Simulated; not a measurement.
Results of a calculation; reference values are marked as such.
Isoelectronic series with 40 electrons, each ion in its NIST ground configuration. Level of theory: Dirac Kohn-Sham, PBE, spin-unpolarised, spherical densities, finite nucleus; open shells are shared between the two j in proportion to 2j + 1; Fermi nuclear charge, rms radius of each element as measured or else 0.836 A^(1/3) + 0.57 fm (a radial shooting solver on a logarithmic mesh with Libxc functionals). Total energies (hartree) and orbital eigenvalues (eV) (* marks an orbital that is empty in some or all of the ions):

ion,configuration,E (hartree),4d5/2,4d3/2,5s1/2*,4p3/2
Zr,[Kr] 4d2 5s2,-3598.91413,-3.5484,-3.6773,-4.4389,-31.8850
Cd8+,[Kr] 4d4,-5576.88138,-139.2229,-140.3009,-99.4927,-199.2861
Ba16+,[Kr] 4d4,-8043.8397,-404.1725,-407.6310,-280.6914,-497.5274
Gd24+,[Kr] 4d4,-11023.1029,-782.5837,-790.6929,-541.1307,-911.2345
Hf32+,[Kr] 4d4,-14547.7590,-1272.252,-1288.376,-882.6221,-1439.817
Hg40+,[Kr] 4d4,-18662.3940,-1872.658,-1901.499,-1309.239,-2084.399
Ra48+,[Kr] 4d4,-23427.0360,-2583.893,-2631.762,-1827.031,-2846.906
Cm56+,[Kr] 4d4,-28926.0501,-3406.334,-3481.446,-2444.573,-3729.804
Rf64+,[Kr] 4d4,-35278.4364,-4340.507,-4453.302,-3173.823,-4736.004

4d5/2 drops below 5s1/2 between Zr and Cd8+. 4d3/2 drops below 5s1/2 between Zr and Cd8+.

Time and hardware: 9 timed runs behind this took 0.11 to 0.12 s of wall time each (median 0.11 s), on one thread (processor not recorded).
